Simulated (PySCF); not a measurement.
C₄H₁₃N₂Si, charge -1, singlet, geometry from GFN2-xTB (a state made from the parent by changing its charge) (in this run its highest filled SCF level lies above zero, so its values depend strongly on the basis, on diffuse functions most of all). Base run: PBE/STO-3G in PySCF.

Geometry (Å):
```xyz
20

C     -1.4236    -0.5032    -1.2933
C     -1.1201     0.2458     0.0057
C     -2.0060     1.5107     0.0614
C     -1.4977    -0.6591     1.2015
N      0.2572     0.6338     0.0261
Si     1.6259    -0.4799    -0.2739
N      2.9880    -0.2272     0.6160
H     -1.1129     0.1009    -2.1419
H     -0.8667    -1.4336    -1.3161
H     -2.4903    -0.7196    -1.3756
H     -3.0649     1.2525     0.0152
H     -1.8222     2.0588     0.9853
H     -1.7648     2.1640    -0.7750
H     -0.8504    -1.5317     1.1973
H     -2.5395    -0.9798     1.1481
H     -1.3412    -0.1251     2.1387
H      0.4431     1.1727     0.8624
H      1.1662    -1.8746     0.0534
H      1.5934    -0.4436    -1.7859
H      3.4545     0.6667     0.4819
```
Charge -1, spin multiplicity 1.
All else is at PySCF's defaults.

Variants of this job, named by their change:

| change | E (Eh) | HOMO (eV) | HOMO-LUMO gap (eV) | core-seconds (rough) | outcome |
|---|---|---|---|---|---|
| base | -551.85067 | 7.27 | 5.30 | 10 | converged |
| functional = blyp | -552.14602 | 7.34 | 5.24 | 10 | converged |
| functional = b3lyp; dispersion = d3bj | -552.41331 | 6.10 | 7.48 | 10 | converged |
| functional = b3lyp; dispersion = d3zero | -552.39731 | 6.10 | 7.48 | 10 | converged |
| functional = b97-1 | -552.29573 | 6.13 | 7.61 | 10 | converged |
| functional = hf | -550.07985 | 2.18 | 17.15 | 1 | converged |
| functional = hse06 | -552.00804 | 6.31 | 7.30 | 30 | converged |
| functional = b97m_v | - | - | - | - | cut at the time limit |
| functional = mn15 | -550.00829 | 5.08 | 9.36 | 10 | converged |
| functional = bp86 | -552.38310 | 7.15 | 5.31 | 10 | converged |
| functional = b3lyp | -552.38060 | 6.10 | 7.48 | 10 | converged |
| functional = b3lyp5 | -552.13622 | 6.20 | 7.48 | 10 | converged |
| functional = tpss | -552.48717 | 7.10 | 5.74 | 20 | converged |

Total energies compare only within one method and basis.
